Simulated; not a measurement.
## A geometry optimisation of CH6AlSSi+ with B3LYP-D3(BJ)/def2-SVP

The starting geometry of this gas-phase singlet was optimised with GFN2-xTB.

```xyz
10

C    -0.6670    1.4957    0.6673
Al    1.1744   -1.6096   -3.2129
S     0.5421   -0.1236   -1.8954
Si    0.0317   -0.2389    0.4932
H    -0.9387    1.7180    1.6980
H     1.6380   -2.6884   -4.2009
H     1.3745   -0.5286    0.9801
H     0.0576    2.2472    0.3476
H    -0.8746   -1.3811    0.4676
H    -1.5621    1.6255    0.0555
```

Problem. Predict what becomes of its bonds when it is optimised with B3LYP-D3(BJ)/def2-SVP.

Solution. New bonds form, giving a structure with H9 bridging Si4 and Al2, given below by its coordinates. Distances that change by over a tenth: S3–Si4 (2.45 → 2.18 Å), Si4–H9 (1.46 → 1.62 Å). Contacts that close: Al2–Si4 (4.11 → 2.64 Å), Al2–H9 (4.22 → 1.83 Å).

The energy falls by 0.60 eV over 30 steps:

```json
{"step": "1", "E − E(last) (eV)": "0.596"}
{"step": "4", "E − E(last) (eV)": "0.334"}
{"step": "7", "E − E(last) (eV)": "0.312"}
{"step": "11", "E − E(last) (eV)": "0.311"}
{"step": "14", "E − E(last) (eV)": "0.307"}
{"step": "17", "E − E(last) (eV)": "0.299"}
{"step": "20", "E − E(last) (eV)": "0.254"}
{"step": "24", "E − E(last) (eV)": "0.016"}
{"step": "27", "E − E(last) (eV)": "0.000"}
{"step": "30", "E − E(last) (eV)": "0.000"}
```

Final geometry (Å):

| atom | x (Å) | y (Å) | z (Å) |
| --- | --- | --- | --- |
| C | -0.7653 | 1.1985 | 0.4520 |
| Al | 0.6409 | -1.3570 | -2.2381 |
| S | 1.5926 | 0.5319 | -1.9579 |
| Si | 0.6415 | 0.1082 | -0.0408 |
| H | -1.2944 | 0.7706 | 1.3190 |
| H | 0.1755 | -2.6383 | -2.9765 |
| H | 1.6013 | -0.3285 | 0.9939 |
| H | -0.3563 | 2.1800 | 0.7481 |
| H | 0.0138 | -1.3024 | -0.5245 |
| H | -1.4737 | 1.3533 | -0.3752 |

Frequencies at the end are all real (lowest 124 cm⁻¹). Run with an electronic-structure code, 68 s on 2 threads of Arm Neoverse V1, with other jobs on the host.
